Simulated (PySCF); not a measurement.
# Ionisation energy of Lr(102+) by level of theory

Lr(102+) 1s1 (2S) → Lr(103+) (bare nucleus), as a difference of total energies. All numbers are calculated (PySCF 2.14, the spin-free X2C one-electron Hamiltonian (Gaussian nucleus), in an uncontracted even-tempered set (16 s from 420 bohr⁻², ratio 2.2; 7 p from 630 bohr⁻², ratio 2.4; 4 d from 1900 bohr⁻², ratio 2.4; 3 f from 2800 bohr⁻², ratio 2.4; 3 g from 4300 bohr⁻², ratio 2.4)). The calculations carry no spin-orbit coupling.

```json
{"method": "UHF", "ionisation energy (eV)": "173334.3"}
{"method": "LDA", "ionisation energy (eV)": "173190.7"}
{"method": "PBE", "ionisation energy (eV)": "173396.2"}
{"method": "PBE0", "ionisation energy (eV)": "173380.7"}
{"method": "r2SCAN", "ionisation energy (eV)": "173379.8"}
{"method": "TPSSh", "ionisation energy (eV)": "173381.9"}
{"method": "M06-2X", "ionisation energy (eV)": "173409.8"}
```

For one electron Hartree-Fock is exact for this Hamiltonian up to the basis; QED and nuclear recoil make up the gap, and the density functionals add self-interaction.

For comparison: 172928 ± 9 eV (theoretical estimate listed by NIST; NIST Atomic Spectra Database, ionization energies).
